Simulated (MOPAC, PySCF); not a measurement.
(CH2=CHSn)4O6, neutral singlet in the gas phase. In the def2 sets core potentials replace the inner electrons of Sn.

Z-matrix (Å, degrees):
```
Sn
O 1 1.9820
O 1 1.9823 2 103.81
O 1 1.9875 2 105.28 3 -110.30
Sn 4 1.9825 1 118.33 2 55.27
O 5 1.9833 4 103.88 1 -55.92
Sn 6 1.9837 5 118.28 4 56.16
O 7 1.9836 6 103.94 5 54.83
Sn 8 1.9834 7 118.26 6 -57.11
O 9 1.9824 8 103.91 7 57.54
C 7 2.1072 8 116.36 9 173.79
C 11 1.3346 7 118.80 8 -119.65
H 11 1.0948 12 121.64 7 179.94
H 12 1.0956 11 121.97 13 -179.89
H 12 1.0966 14 116.69 11 -179.85
C 9 2.1074 10 116.47 5 175.18
C 16 1.3345 9 118.72 10 -118.29
H 16 1.0948 17 121.62 9 179.84
H 17 1.0955 16 121.93 18 179.93
H 17 1.0966 19 116.71 16 179.94
C 5 2.1074 4 116.39 1 174.88
C 21 1.3345 5 118.74 4 -117.93
H 21 1.0949 22 121.63 5 179.82
H 22 1.0956 21 121.93 23 179.95
H 22 1.0966 24 116.71 21 -179.98
C 1 2.1075 2 116.59 7 -173.81
C 26 1.3345 1 118.62 2 119.30
H 26 1.0948 27 121.61 1 -179.96
H 27 1.0955 26 121.89 28 179.99
H 27 1.0965 29 116.73 26 179.99
```
Charge 0, spin multiplicity 1.

All levels are single points at this geometry (PBE0-D3(BJ)/def2-SVP); Pople sets use spherical d functions. Orbital energies aren't observables, and empty levels follow the basis.

B3LYP-D3(BJ)/def2-SVP in PySCF gives HOMO (eV) = -7.46.

Q: Estimate the HOMO (eV) from each of these levels: PBE-D3(BJ)/def2-SVP in PySCF; ωB97X-D3(BJ)/def2-SVP in PySCF; B3LYP/6-31G* (LANL2DZ on Sn) in PySCF; PBE/6-31G* (LANL2DZ on Sn) in PySCF; HF/6-31G* (LANL2DZ on Sn) in PySCF; AM1 in MOPAC; PM3 in MOPAC; PM6 in MOPAC; PM7 in MOPAC.

A: 
| level | HOMO (eV) |
|---|---|
| PBE-D3(BJ)/def2-SVP in PySCF | -6.07 |
| ωB97X-D3(BJ)/def2-SVP in PySCF | -10.26 |
| B3LYP/6-31G* (LANL2DZ on Sn) in PySCF | -7.38 |
| PBE/6-31G* (LANL2DZ on Sn) in PySCF | -5.99 |
| HF/6-31G* (LANL2DZ on Sn) in PySCF | -10.67 |
| AM1 in MOPAC | -8.94 |
| PM3 in MOPAC | -10.59 |
| PM6 in MOPAC | -10.63 |
| PM7 in MOPAC | -9.80 |
